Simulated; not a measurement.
A nudged elastic band was laid between two geometries of C₂H₅FOSi (10 atoms, charge 0, multiplicity 1).

The calculation used an electronic-structure code, RKS PBE-D4/def2-SVP.

| Property | Result |
| --- | --- |
| movable images | 7 |
| climbing image | yes |
| spring | 5.0 eV/Å² |
| optimiser | quadratic models (default) |
| start path | IDPP |
| force threshold | 0.05 eV/Å |
| iteration limit | 60 |
| end points | relaxed |

Image 0:

```xyz
10
Properties=species:S:1:pos:R:3
C -1.049 -0.530 0.749
C 0.371 -0.441 0.246
O 0.512 -0.653 -1.249
Si 0.998 0.900 -0.824
F 0.024 2.128 -1.279
H -1.724 0.179 0.230
H -1.083 -0.308 1.835
H -1.448 -1.556 0.598
H 1.083 -1.086 0.802
H 2.399 1.316 -1.104
```

Image 8:

```xyz
10
Properties=species:S:1:pos:R:3
C -1.102 -0.682 0.511
C 0.298 -0.550 -0.034
O 0.362 -0.016 -1.452
Si 1.115 1.046 -0.387
F 0.351 2.456 -0.087
H -1.675 -1.433 -0.075
H -1.659 0.275 0.476
H -1.070 -1.025 1.565
H 0.905 -1.474 0.064
H 2.558 1.353 -0.579
```

(1) Which bonds break or form, and what moves?

(2) What energy profile does the band end with?

(3) What is the geometry of the highest image?

(4) What are the harmonic wavenumbers there?

Results:

(1) No bond is made or broken. The dihedral H7–C1–C2–Si4 goes from -108 to 12°. The two ends are copies of one structure, up to a mirror image or an exchange of like atoms.

(2) The forces met the threshold. The highest image is number 4 of 0 to 8, 0.112 eV above the ends, which have the same energy within 2 meV. A vibrational analysis at the climbing image gives one clearly imaginary mode, 212i cm⁻¹: a first-order saddle point.

```csv
image,path coordinate (Å),energy (eV),dihedral H7–C1–C2–Si4 (°)
0,0.00,0.000,-108
1,0.41,0.016,-93
2,0.83,0.055,-77
3,1.24,0.095,-62
4,1.66,0.112,-47
5,2.07,0.095,-32
6,2.48,0.055,-17
7,2.89,0.016,-3
8,3.30,0.000,12
```

(3) 
```xyz
10
Properties=species:S:1:pos:R:3
C -1.098 -0.643 0.590
C 0.321 -0.545 0.050
O 0.402 -0.205 -1.431
Si 1.101 1.011 -0.506
F 0.291 2.424 -0.400
H -1.804 -0.513 -0.254
H -1.334 0.135 1.344
H -1.294 -1.633 1.048
H 0.962 -1.421 0.277
H 2.537 1.340 -0.717
```

(4) 212i, 132, 252, 360, 418, 505, 672, 693, 811, 835, 913, 956, 1020, 1071, 1127, 1268, 1330, 1404, 1412, 2232, 2976, 3021, 3064, 3075 cm⁻¹.

Time of the run: 49 s on 2 threads of Arm Neoverse V2, on a shared host, peak memory 0.13 GiB.
